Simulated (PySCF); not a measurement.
ZrCp2Cl2, C10H10Cl2Zr (singlet state).
Cartesian coordinates in Å at the PBE0-D3(BJ)/def2-SVP level; atoms count from 1:
```
atom  x, y, z in Å
Zr1    0.6810   -0.0345   -0.0011
C2    -1.3368    0.2296    1.4704
C3    -0.4124    1.2163    1.8785
C4     0.7017    0.5562    2.4630
C5     0.4722   -0.8304    2.3965
C6    -0.7783   -1.0409    1.7587
H7    -2.3079    0.4124    1.0140
H8    -0.5303    2.2941    1.7714
H9     1.5947    1.0416    2.8518
H10    1.1573   -1.6087    2.7253
H11   -1.2381   -2.0081    1.5571
C12   -1.2051   -0.6098   -1.5344
C13   -0.0575   -1.1840   -2.1211
C14    0.8047   -0.1335   -2.5214
C15    0.1736    1.0927   -2.2101
C16   -1.0589    0.8059   -1.5832
H17   -2.0600   -1.1542   -1.1355
H18    0.1519   -2.2479   -2.2135
H19    1.7914   -0.2507   -2.9665
H20    0.5899    2.0838   -2.3780
H21   -1.7817    1.5412   -1.2319
Cl22   2.3128    1.7415   -0.0075
Cl23   2.1932   -1.9228   -0.0041
```

Computed with PySCF, PBE0-D3(BJ)/def2-SVP geometry optimisation, gas phase, def2 core potentials past Kr.

Which atoms are bound to Zr1, and at what distances?

12 atoms: Cl22 2.412 Å, Cl23 2.419 Å, C16 2.497 Å, C6 2.498 Å, C12 2.498 Å, C3 2.509 Å, C2 2.511 Å, C13 2.522 Å, C14 2.525 Å, C15 2.531 Å, C4 2.534 Å, C5 2.535 Å. The nearest atom not counted as bound is H11, at 3.16 Å (others tie with it).

List the angles at Zr1, the widest 15.

| angle | degrees | distance of the outer atoms (Å) |
| --- | --- | --- |
| C4–Zr1–C14 | 168.3 | 5.03 |
| C5–Zr1–C15 | 161.6 | 5.00 |
| C5–Zr1–C14 | 159.3 | 4.98 |
| C4–Zr1–C13 | 157.8 | 4.96 |
| C3–Zr1–C14 | 142.1 | 4.76 |
| C4–Zr1–C15 | 138.3 | 4.73 |
| C3–Zr1–C13 | 136.8 | 4.68 |
| C6–Zr1–C14 | 135.7 | 4.65 |
| C16–Zr1–Cl23 | 134.2 | 4.53 |
| C6–Zr1–Cl22 | 133.9 | 4.52 |
| C12–Zr1–Cl22 | 132.8 | 4.50 |
| C6–Zr1–C15 | 132.6 | 4.61 |
| C3–Zr1–Cl23 | 131.5 | 4.49 |
| C4–Zr1–C12 | 131.1 | 4.58 |
| C5–Zr1–C16 | 130.4 | 4.57 |

Describe the arrangement about Zr1 in numbers.

Angles from 32.2° to 168.3°. Some of the bound atoms are bonded to each other. The Zr–C distances aren't all alike: 2.497 to 2.535 Å.

What are the other bond lengths?

C2–C3 and 4 like bonds 1.411 Å; C2–C6 and 4 like bonds 1.420 Å. (A selection.)

Give some angles away from the centre.

Zr1–C2–C3 73.6°, C3–C2–C6 108.0°, Zr1–C3–C4 74.6°, Zr1–C5–C6 72.2°.

What are the rotational constants (commonest isotopes, rigid rotor)?

A = 692.6, B = 569.5, C = 549.1 MHz: an asymmetric top.

Point group: near Cs, missed by 0.40 Å at most; the miss may be what the optimiser left on a soft mode. Charge 0, singlet. No frequency check.

Time: 12 min wall, 16 min CPU; peak memory 1.7 GiB. Hardware: 2 threads of an Arm Neoverse V2, shared host with 96 logical CPUs at a one-minute load of 69. This is the geometry optimisation.
